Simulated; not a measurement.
Results of a calculation; reference values are marked as such.
Hs XV, 94 electrons, occupied as [Rn] 5f8. Level of theory: scalar-relativistic Kohn-Sham, BLYP, spin-polarised, spherical densities, finite nucleus; open shells are filled with parallel spins first (spin-orbit coupling, left out, can overturn this in heavy ions); Fermi nuclear charge, rms radius 5.97 fm (estimated from 0.836 A^(1/3) + 0.57 fm) (a radial shooting solver on a logarithmic mesh with Libxc functionals).

Normalised radial functions P(r) = r R(r), r in bohr:

r	6s up
0.0009576	0.1405
0.001277	0.1600
0.001703	0.1787
0.002272	0.1942
0.00303	0.2029
0.004042	0.1995
0.005348	0.1784
0.007132	0.1314
0.009513	0.0534
0.01269	-0.0538
0.01692	-0.1743
0.02257	-0.2696
0.0301	-0.2802
0.04015	-0.1505
0.05355	0.1104
0.07142	0.3608
0.09526	0.3526
0.1271	-0.0361
0.1695	-0.4925
0.226	-0.4076
0.3015	0.3106
0.4021	0.7728
0.532	0.1968
0.7096	-0.8963
0.9464	-1.2858
1.262	-0.8119
1.684	-0.2569
2.245	-0.0375
2.995	-0.0020
3.994	0.0000

6s up: eigenvalue -351.28 eV, 5 radial nodes at r = 0.0111, 0.0479, 0.125, 0.270, 0.560 bohr, <r> = 0.939 bohr, 90 % of the charge inside 1.30 bohr.

Time and hardware: the calculation behind this took 0.49 s on one thread (processor not recorded).
